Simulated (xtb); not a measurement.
Intended: C₃H₉O₂Si (SMILES CO[Si](C)OC), doublet, at a GFN2-xTB geometry, atoms displaced at random by about 0.06 Å a coordinate, xtb 6.7.1 with GFN2-xTB.

The xtb input:
```
$ xtb mol.xyz --gfn 2 --chrg 0 --uhf 1 --ohess --iterations 3 --json

# file mol.xyz
15

C     -2.21084038    -0.90854508    -0.30514563
O     -0.89478897    -0.80428489    -0.31006097
Si     0.05769473     0.23973473     0.54213658
C     -0.43306088     2.16572800     0.15548717
O      1.64033300     0.07991616    -0.04936275
C      2.21363178    -1.15997812    -0.37418424
H     -2.78947522    -0.00823002    -0.53484441
H     -2.52698635    -1.75036656    -1.09113454
H     -2.69011526    -1.24014648     0.64303912
H     -0.34203063     2.38131874    -0.89692442
H     -1.39046989     2.30174110     0.49877836
H      0.36302594     2.72096029     0.69706321
H      2.99330029    -0.81945941    -1.06879903
H      1.57080608    -1.65837504    -0.90119946
H      2.68173511    -1.51579986     0.38119174
```

What the program printed (banner, timings and long lists left out):

```
          :  Broyden damping             0.4000000          :
          :  net charge                          0          :
          :  unpaired electrons                  1          :
          ...................................................

 iter      E             dE          RMSdq      gap      omega  full diag
   1    -21.0423571 -0.210424E+02  0.648E+00    3.83       0.0  T
   2    -21.0765173 -0.341602E-01  0.384E+00    3.88       1.0  T
   3    -21.0785162 -0.199891E-02  0.104E+00    4.03       1.0  T

   *** convergence criteria cannot be satisfied within 3 iterations ***

         #    Occupation            Energy/Eh            Energy/eV
      -------------------------------------------------------------
         1        2.0000           -0.7622139             -20.7409
       ...           ...                  ...                  ...
        13        2.0000           -0.4677728             -12.7287
        14        2.0000           -0.4591261             -12.4935
        15        2.0000           -0.4300382             -11.7019
        16        2.0000           -0.4259892             -11.5918
        17        2.0000           -0.4189810             -11.4011
ERROR STOP

Error termination. Backtrace:
        18        2.0000           -0.4029482             -10.9648
        19        1.0000           -0.2892583              -7.8711 (HOMO)
        20                         -0.1412718              -3.8442 (LUMO)
        21                         -0.1302822              -3.5452
        22                         -0.0585207              -1.5924
        23                          0.0120574               0.3281
        24                          0.0274068               0.7458
       ...                                ...                  ...
        38                          0.7519253              20.4609
      -------------------------------------------------------------
                  HL-Gap            0.1479865 Eh            4.0269 eV
             Fermi-level           -0.2806842 Eh           -7.6378 eV

########################################################################
[ERROR] Program stopped due to fatal error
-3- Single point calculation terminated
-2- xtb_calculator_singlepoint: Electronic structure method terminated
-1- scf: Self consistent charge iterator did not converge
########################################################################

abnormal termination of xtb
```

Problem. What went wrong, and how is it mended?

Solution. --iterations 3 is too few SCF cycles. The run doesn't converge: `-1- scf: Self consistent charge iterator did not converge`. Mend: leave the default.
```diff
-$ xtb mol.xyz --gfn 2 --chrg 0 --uhf 1 --ohess --iterations 3 --json
+$ xtb mol.xyz --gfn 2 --chrg 0 --uhf 1 --ohess --json
```
The mended run converges and optimises the geometry (`--ohess`), ending at a total energy of -20.88185 Eh. The E column of the SCF iterations above is the electronic energy alone, without the repulsion term, at the displaced geometry.
